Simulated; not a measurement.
Species: K. Configuration: [Ne] 3s1 3p6 4s1 4f1 (not the ground configuration).

All-electron calculation, Dirac Kohn-Sham, LDA (Slater exchange, Perdew-Wang correlation), spin-unpolarised, spherical densities, point nucleus; open shells fill j = l - 1/2 first. Program: a radial shooting solver on a logarithmic mesh with Libxc functionals.

Energy parts (eV):
| part | energy |
|---|---|
| total | -16301.217 |
| kinetic | 16403.544 |
| electron-nucleus | -38641.247 |
| Hartree | 6788.321 |
| exchange-correlation | -851.835 |

Orbitals (lengths in bohr, moments of r in powers of bohr; <r^-3> diverges for s and p1/2):
1s1/2: occ. 2; eigenvalue (eV) -3526.042
2s1/2: occ. 2; eigenvalue (eV) -366.6925
2p1/2: occ. 2; eigenvalue (eV) -296.4147
2p3/2: occ. 4; eigenvalue (eV) -293.5268; <r^-3> 152.8
3s1/2: occ. 1; eigenvalue (eV) -47.0403
3p1/2: occ. 2; eigenvalue (eV) -30.3456
3p3/2: occ. 4; eigenvalue (eV) -30.0432; <r^-3> 16.09
4s1/2: occ. 1; eigenvalue (eV) -7.0669
4f5/2: occ. 1; eigenvalue (eV) -0.4310; <r^-3> 0.0004829
4f7/2: occ. 0; eigenvalue (eV) -0.4310; <r^-3> 0.0004829

The highest occupied level is 4f5/2 at -0.431 eV. Summed over all electrons, <r^2> = 342.7 bohr^2, which gives a Langevin (diamagnetic) susceptibility term of -271 x 10^-6 cm^3/mol.

Cost: the calculation behind this needed 0.09 s of wall time on one thread (processor not recorded).
